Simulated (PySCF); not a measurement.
Structure elucidation problem

Molecular formula: C$_{3}$H$_{7}$ClO$_{2}$Si. Simulated spectra:

¹H NMR (400 MHz, computed): δ 5.12 (m, 1H), 4.49 (m, 1H), 3.96 (m, 1H), 3.92 (m, 1H), 3.78 (m, 1H), 3.72 (m, 1H), 3.40 (m, 1H).

¹³C{¹H} NMR (computed): δ 73.5 (CH2), 68.5 (CH2), 67.8 (CH2).

PySCF 2.14.0 with density-fitted response routines calculation with GFN2-xTB geometry and PBE0/pcSseg-1 with gauge-including orbitals; relativity neglected, no solvent model, one computed conformer.

References, each an isolated molecule treated in the same way: TMS for ¹H (31.72 ppm), ¹³C (186.93 ppm).

What is the structure?

Results:


1. Rings plus π bonds: 1 (1 ring in the answer).
2. 3 carbon signals for 3 carbons: no two carbons are equivalent.
3. Carbon types of the structure: 3 × CH2, leaving 1 H on heteroatoms.
4. δC 73.5, 67.8: sp3 CH2 bonded to O; deshielded by the electronegative neighbour.
5. δC 68.5: sp3 CH2 bonded to O and Si; pulled downfield by the heteroatom.
6. δH 5.12: hydrogen on a silicon bonded to C, Cl, O, in a 6-membered ring.
7. δH 4.49, 3.92, 3.78, 3.40: hydrogen on an sp3 CH2 bonded to O; its carbon carries O, which withdraws density.
8. δH 3.96, 3.72: hydrogen on an sp3 CH2 bonded to O and Si; its carbon carries O, hence the downfield position.

These data were computed for `C1[Si@@H](Cl)OCCO1`.

This is the structure that produced the data.

Shifts are as computed. Against solution values, carbons near 30 ppm lie about +3 ppm off and those near 130 ppm about +5 ppm. Of 1211 compounds with measured shifts, 218 miss one by over three times the rms of a fit or turn the order of signals round; such compounds aren't used in these exercises. No couplings were computed; multiplicities are counted from neighbouring protons, with m where these are inequivalent, close in shift, in a saturated or five-membered ring or joined by F or P, and br s for small geminal =CH2 splittings.

The PBE0/pcSseg-1 NMR shielding run behind this (14 atoms in its input) took 17 s of wall time on one thread of Intel Xeon 6975P-C, with a peak memory of 0.75 GiB. The host was shared, so the time is rough.
